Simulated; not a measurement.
A set of 12 reactions (redistribution), with CCSD(T)/CBS values in kJ/mol:

```csv
reaction,ΔE
`[AlH2][SiH2][SiH3]` + `CO[SiH2][SiH](O)F` → `O[SiH](F)[SiH2][SiH3]` + `CO[SiH2][AlH2]`,7.3
`OBO` + `SB[O][AlH][Cl]` → `OB(O)BS` + `[OH][AlH][Cl]`,137.3
`[CH3][Al]([CH3])[BH][SiH3]` + `C[SiH2]C#N` → `C[SiH2]B[SiH3]` + `[CH3][Al]([CH3])[C]#N`,-43.0
`[O]1[SiH2][GeH2]1` + `F[SiH](F)[SiH3]` → `F[SiH]1[O][GeH2]1` + `F[SiH2][SiH3]`,1.2
`C[SiH2][SiH2]Cl` + `[NH2][Ga]([F])[SH]` → `C[SiH2][SiH2]S` + `[NH2][Ga]([F])[Cl]`,12.0
`[CH3][In]([CH3])[OH]` + `C[SiH](F)CS` → `[CH3][In]([CH3])[F]` + `C[SiH](O)CS`,2.1
`[OH][Ta]([OH])([OH])([OH])[Cl]` + `Cl[SiH]1[O][GeH2]1` → `[OH][Ta]([OH])([OH])([Cl])[Cl]` + `O[SiH]1[O][GeH2]1`,-19.7
`C[C@H]1[O][Ge@@H]1[F]` + `O[SiH]1C=N1` → `C[C@@H]1[O][Ge@@H]1[OH]` + `F[SiH]1C=N1`,-10.4
`C=NBC` + `[NH2][AlH][SeH]` → `C=N[BH][AlH][NH2]` + `C[SeH]`,186.4
`N[SiH2][SiH](O)F` + `[CH3][GaH][SiH3]` → `O[SiH](F)[SiH3]` + `N[CH2][GaH][SiH3]`,131.5
`[F][Zn][CH2]BCl` + `[CH3][GeH]([SiH3])[Cl]` → `[SiH3][GeH]([Cl])[BH]Cl` + `C[CH2][Zn][F]`,99.5
`C=N[SiH2]F` + `CO[SiH](C)O` → `C=N[SiH2]C` + `CO[SiH](O)F`,-13.9
```

Isolated molecules relaxed with PBE0-D4/def2-TZVP; ΔE leaves out vibrations. CCSD(T)/CBS is the MP2 limit (def2-TZVPP, def2-QZVPP) plus CCSD(T) − MP2 in def2-TZVPP, frozen cores. This one scheme is used for every species. DFT in def2-TZVPP. B3LYP here is the variant with VWN-RPA as its local correlation; programs differ in this. Elements past krypton have def2 core potentials. For Ga, Ge, In, Se, Ta outer-core shells are correlated without core-valence functions, which leaves a few kJ/mol of doubt a bond. Scalar relativity is left out up to krypton. Each species was taken in one conformer, which may not be the lowest.

Task: Give the mean, mean absolute and largest difference (level minus CCSD(T)/CBS, kJ/mol) for: B3LYP-D4, ωB97X-V, ωB97M-V, B2PLYP, r2SCAN, B3LYP, HF/def2-TZVPP, SCS-MP2/def2-TZVPP, CCSD/def2-TZVPP, CCSD(T)/def2-TZVPP, HF/def2-QZVPP, SCS-MP2/def2-QZVPP, HF/CBS(def2), MP2/CBS(def2). (Best estimate.)

Result: The calculation gave: 
| level | mean | mean absolute | largest |
| --- | --- | --- | --- |
| B3LYP-D4 | -0.5 | 3.3 | -8.2 |
| ωB97X-V | -0.5 | 2.2 | -5.0 |
| ωB97M-V | 0.6 | 2.2 | -4.2 |
| B2PLYP | 0.7 | 1.8 | 7.1 |
| r2SCAN | 0.0 | 2.4 | -5.4 |
| B3LYP | 0.2 | 3.4 | 7.6 |
| HF/def2-TZVPP | 4.1 | 6.8 | 29.5 |
| SCS-MP2/def2-TZVPP | 1.1 | 1.9 | 7.4 |
| CCSD/def2-TZVPP | 0.3 | 1.3 | 4.0 |
| CCSD(T)/def2-TZVPP | -0.4 | 1.2 | -4.4 |
| HF/def2-QZVPP | 4.2 | 7.1 | 31.1 |
| SCS-MP2/def2-QZVPP | 1.5 | 2.1 | 7.8 |
| HF/CBS(def2) | 4.2 | 7.1 | 31.3 |
| MP2/CBS(def2) | 2.0 | 2.8 | 9.3 |

The largest T1 diagnostic in the set is 0.018, for `[OH][Ta]([OH])([OH])([OH])[Cl]` (customary mark 0.02).

CCSD(T)/CBS is a level of theory with its own doubt, and the functionals carry their triple-zeta basis error, so these figures describe this set and don't rank the functionals.

Wall-clock times of runs on species here (5 to 15 atoms): PBE0-D4/def2-TZVPP single point (48 runs), 0.9 to 13 s each on 2 to 8 threads, plus one NVIDIA H100 GPU for 4 of the runs; wB97X-V/def2-TZVPP single point (48 runs), 2.1 to 19 s each on 2 to 8 threads, plus one NVIDIA H100 GPU for 4 of the runs; wB97M-V/def2-TZVPP single point (48 runs), 2.8 to 27 s each on 2 to 8 threads, plus one NVIDIA H100 GPU for 4 of the runs; MP2/def2-QZVPP single point (42 runs), 3.9 to 41 s each on 2 to 8 threads, plus one NVIDIA H100 GPU for 4 of the runs; CCSD(T)/def2-QZVPP single point (4 runs), 23 s to 3.2 min each on 2 threads, plus one NVIDIA H100 GPU for 3 of the runs; PBE0-D4/def2-TZVP vibrational analysis (32 runs), 18 s to 7.8 min each on 2 to 8 threads. They ran on various AMD EPYC, Arm Neoverse and Intel Xeon processors (where recorded). Some hosts and some GPUs were shared, and the program was a development build.
